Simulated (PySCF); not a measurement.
**³³S chemical shifts**

Computed data (PySCF): geometry: GFN2-xTB, shieldings: GIAO PBE0/pcSseg-1. No solvent, relativity neglected, averaged over atoms made equivalent by symmetry, fast rotation or ring inversion, one conformer.

Shieldings were converted by a linear fit to measured shifts: ³³S: δ = 158.28 − 0.937σ (rms 33.3 ppm, 20 shifts vs sulfate, solution or neat liquid). Occasional misses reach two or three times the rms, and more in compound classes unlike the fitted ones.

(1) Give the ³³S shifts of `O=S1(=O)OCC[C@@H]1C(F)=C(F)F`, `C[S@](=O)c1ccccc1N`.

(2) Match the shifts 602, 19, -26, -71, -227, -350 ppm to `N#Cc1nnc(C(F)(F)F)s1`, `Cc1cc[n+]([O-])cc1CS`, `Cc1pcsc1N(C)C`, `C#CCS[C@H](C#N)OCC`, `Cc1cpc(N(C)C)s1`, `CC(=S)[C@@H]1C=C[C@@H]1NC=O`.

## Answers

(1) 
| compound | environment | δ (ppm) |
| --- | --- | --- |
| O=S1(=O)OCC[C@@H]1C(F)=C(F)F | sulfonyl sulfur | 9 |
| C[S@](=O)c1ccccc1N | sulfoxide sulfur | 0 |

(2) 602: CC(=S)[C@@H]1C=C[C@@H]1NC=O (thione sulfur); 19: N#Cc1nnc(C(F)(F)F)s1 (aromatic ring sulfur); -26: Cc1pcsc1N(C)C (aromatic ring sulfur); -71: Cc1cpc(N(C)C)s1 (aromatic ring sulfur); -227: C#CCS[C@H](C#N)OCC (sulfide sulfur); -350: Cc1cc[n+]([O-])cc1CS (thiol sulfur).

Time and hardware: 8 timed runs behind this (PBE0/pcSseg-1 NMR shielding; inputs of 11 to 19 atoms) took 29 s to 2.4 min of wall time each (median 55 s), on one thread of Arm Neoverse V1 or Intel Xeon at 2.5 GHz (where recorded). Some hosts were shared with other jobs, which can slow a run.
